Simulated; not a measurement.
Fm II, configuration [Rn] 5f12 7s1. Method: scalar-relativistic Kohn-Sham, PBEsol, spin-polarised, spherical densities, point nucleus; open shells are filled with parallel spins first (spin-orbit coupling, left out, can overturn this in heavy ions); computed with a radial shooting solver on a logarithmic mesh with Libxc functionals.

Local quantities along the radius. ELF = 1/(1 + alpha^2) is the electron localisation function; alpha = (tau - tau_W)/tau_unif compares the Pauli kinetic energy density with that of the uniform gas (summed over spins); -r V(r) is the screened charge that the Kohn-Sham potential of spin up presents (atomic units). tau is taken from the large components.

| r (bohr) | ELF | alpha | -r V(r) |
|---|---|---|---|
| 0.001105 | 1.000 | 0.02050 | 99.20 |
| 0.001521 | 0.999 | 0.02585 | 98.88 |
| 0.002095 | 0.999 | 0.03453 | 98.44 |
| 0.002862 | 0.998 | 0.04920 | 97.86 |
| 0.003941 | 0.994 | 0.07791 | 97.08 |
| 0.005428 | 0.981 | 0.1394 | 96.03 |
| 0.007415 | 0.927 | 0.2805 | 94.69 |
| 0.01021 | 0.715 | 0.6310 | 92.91 |
| 0.01406 | 0.396 | 1.235 | 90.61 |
| 0.01921 | 0.362 | 1.326 | 87.77 |
| 0.02646 | 0.613 | 0.7941 | 84.15 |
| 0.03643 | 0.749 | 0.5795 | 79.67 |
| 0.04977 | 0.566 | 0.8753 | 74.37 |
| 0.06854 | 0.352 | 1.358 | 67.95 |
| 0.09439 | 0.622 | 0.7792 | 60.66 |
| 0.129 | 0.642 | 0.7467 | 52.76 |
| 0.1776 | 0.320 | 1.458 | 44.11 |
| 0.2446 | 0.646 | 0.7406 | 35.42 |
| 0.3341 | 0.625 | 0.7748 | 27.44 |
| 0.4601 | 0.298 | 1.536 | 20.22 |
| 0.6336 | 0.629 | 0.7680 | 14.07 |
| 0.8726 | 0.508 | 0.9847 | 9.039 |
| 1.192 | 0.464 | 1.074 | 5.645 |
| 1.642 | 0.502 | 0.9964 | 3.540 |
| 2.261 | 0.265 | 1.666 | 2.410 |
| 3.089 | 0.152 | 2.359 | 1.892 |
| 4.253 | 0.434 | 1.143 | 1.609 |
| 5.858 | 0.679 | 0.6868 | 1.399 |
| 8.002 | 0.484 | 1.032 | 1.261 |

On this mesh the ELF has minima near r = 0.017, 0.069, 0.18, 0.46, 1.0, 3.1 bohr, which separate the shells, and maxima near 0.036 (0.75), 0.11 (0.70), 0.29 (0.71), 0.63 (0.63), 1.4 (0.51), 5.9 (0.68).

Self-consistent cycle (total energy in hartree, residual of the potential): 1: -34713.46949, 2e+01; 2: -34725.95522, 9e+00; 3: -34726.09739, 2e+00; 4: -34725.29469, 4e-01; 5: -34725.35571, 2e-01; 6: -34725.36347, 2e-02; 7: -34725.36518, 1e-02; 8: -34725.36520, 5e-04; 9: -34725.36521, 1e-04; 10: -34725.36521, 3e-05; 11: -34725.36521, 8e-06; 12: -34725.36521, 3e-06; 13: -34725.36521, 1e-07; 14: -34725.36521, 4e-08; 15: -34725.36521, 2e-09.

The run behind this needed 0.44 s (wall time) on one thread (processor not recorded).
